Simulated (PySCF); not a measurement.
Problem. Give a PBE0-D3(BJ)/def2-SVP geometry of Mo(CO)6 (`[O+]#[C-]->[Mo](<-[C-]#[O+])(<-[C-]#[O+])(<-[C-]#[O+])(<-[C-]#[O+])<-[C-]#[O+]`). (Singlet state.)

Solution. 
```xyz
13
C6MoO6 angstrom
Mo     0.0008    0.0000    0.0005
C     -0.0108   -0.0014    2.0533
O     -0.0195   -0.0005    3.1946
C      0.0076    0.0066   -2.0522
O      0.0095    0.0125   -3.1935
C      2.0537    0.0070    0.0067
O      3.1950    0.0087    0.0075
C     -2.0518   -0.0121   -0.0117
O     -3.1930   -0.0207   -0.0204
C     -0.0078    2.0528    0.0057
O     -0.0124    3.1940    0.0096
C      0.0112   -2.0528   -0.0005
O      0.0176   -3.1940    0.0005
```

Any rigid rotation of these coordinates is as good. Atoms count from 1 in this order. All 6 C–Mo bonds measure 2.053 Å. All 6 C–O bonds measure 1.141 Å. Mo1 (molybdenum bonded to 6 C) is octahedral (the three widest angles are 179.9°, 179.8° and 179.8°, the others run from 89.9° to 90.2°).

Bonds between heavy atoms (Å): Mo1–C2 2.053, Mo1–C4 2.053, Mo1–C6 2.053, Mo1–C8 2.053, Mo1–C10 2.053, Mo1–C12 2.053, C2–O3 1.141, C4–O5 1.141, C6–O7 1.141, C8–O9 1.141, C10–O11 1.141, C12–O13 1.141.

Level of theory: PBE0-D3(BJ)/def2-SVP geometry optimisation, gas phase, def2 core potentials past Kr in PySCF 2.14.0.

Point group: Oh (every atom within 0.08 Å of its image). Not checked by PBE0-D3(BJ)/def2-SVP frequencies.

On one thread, Intel Xeon Platinum 8259CL at 2.50 GHz (x86_64), shared host with 96 logical CPUs at a one-minute load of 154, this took 7.6 min wall, 5.8 min CPU and 0.96 GiB of memory at its peak. This is the geometry optimisation.
